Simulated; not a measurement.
```yaml
crystal:
  periodic: [false, false, false]
  atoms:
    - {symbol: Ba, position_ang: [-0.940799, -1.301133, 0.628846]}
    - {symbol: Se, position_ang: [1.323808, -0.124549, -0.641641]}
    - {symbol: Se, position_ang: [-0.383009, 1.425683, 0.012795]}
basis:
  gaussian: {orbitals: def2-mTZVPP, fitting: {mean_field: cc-pVTZ-jkfit}}
hamiltonian: {xc: {name: PBE-QIDH}}
```

```sh
$ dft run in.yaml --threads 4 --pin off --events-out ev --progress --plain --max-ram 3916MiB
```

(1) Predict how the program answers.

## Answers

(1) The input was rejected before any iteration.
```
Functional definition: PBE-QIDH
Error: [file] the basis set cc-pVTZ-JKFIT has no functions for Ba
```

Time and hardware: the run behind this (3 atoms in its input) lasted 0.05 s of wall time on 4 threads of Arm Neoverse V2. The host was shared with other jobs. The program was a development build.
